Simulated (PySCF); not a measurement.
Which basis set comes closest?

Molecule: `InChI=1S/C6H6FN/c7-5-2-1-3-6(8)4-5/h1-4H,8H2`.

Atoms are numbered as in `[NH2:1][c:2]1[cH:3][cH:4][cH:5][c:6]([F:7])[cH:8]1` (H(Xn): hydrogen on atom n).

Geometry PBE0-D3(BJ)/def2-SVP throughout; GIAO in PySCF, gas phase, one conformer, non-relativistic; equivalent atoms averaged; functional PBE0.

Reference values (measured; solution, CDCl3; Viesser, Ducati, Tormena, Autschbach, PCCP 2018 (ESI)): δ(C6) = 164.1 ppm. Computed shifts are taken against TMS, calculated as an isolated molecule at each level.

**Question.** How do the basis sets STO-3G, pcSseg-0, 6-31G, 6-31G*, cc-pVDZ, def2-SVP, pcSseg-1, aug-cc-pVDZ, 6-311+G(2d,p), def2-TZVP, cc-pVTZ perform against the reference? Times are CPU seconds on shared hosts with different chips, so compare them loosely.

**Answer.** 
```csv
basis set,functions,C6,abs. error C,core-s
STO-3G,46,128.2,35.9,4
pcSseg-0,84,180.8,16.7,6.3
6-31G,84,160.0,4.1,8.4
6-31G*,124,156.8,7.3,13
cc-pVDZ,142,163.5,0.6,13
def2-SVP,142,163.3,0.8,12
pcSseg-1,166,172.0,7.9,19
aug-cc-pVDZ,238,162.8,1.3,28
"6-311+G(2d,p)",252,169.9,5.8,29
def2-TZVP,284,172.5,8.4,37
cc-pVTZ,324,171.1,7.0,44
```

For ¹³C the closest is cc-pVDZ (0.6 ppm, with def2-SVP practically level) and the furthest STO-3G (35.9 ppm). Where a smaller basis beats a larger one, errors probably cancel. One molecule is a small sample, and vibrational and solvent effects are absent from the calculation.

A small basis that lands close on one nucleus may do so by chance; judge by the trend and by all nuclei.
